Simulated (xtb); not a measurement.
Input for xtb:
```
$ xtb mol.xyz --gfn 2 --opt vtight --json

# file mol.xyz
8

C     -1.29721985    -0.20319137     0.00549546
O     -1.07566573    -1.39953354     0.01131429
O     -0.36817087     0.74511805    -0.01191523
H     -2.30185650     0.22375167     0.02827646
C      1.00913369     0.22049205    -0.03904814
H      1.64222150     1.16805990    -0.03010535
H      1.14165850    -0.33882368     0.87269921
H      1.17520753    -0.33196374    -0.93121019
```

Problem. What does this run give for the total energy at the end of the optimisation, HOMO-LUMO gap, dipole moment?

Solution. 
```
Property                                          Result
-------------------------------------------  -----------
total energy at the end of the optimisation  -14.4434 Eh
HOMO-LUMO gap                                    5.14 eV
dipole moment                                     2.29 D
```
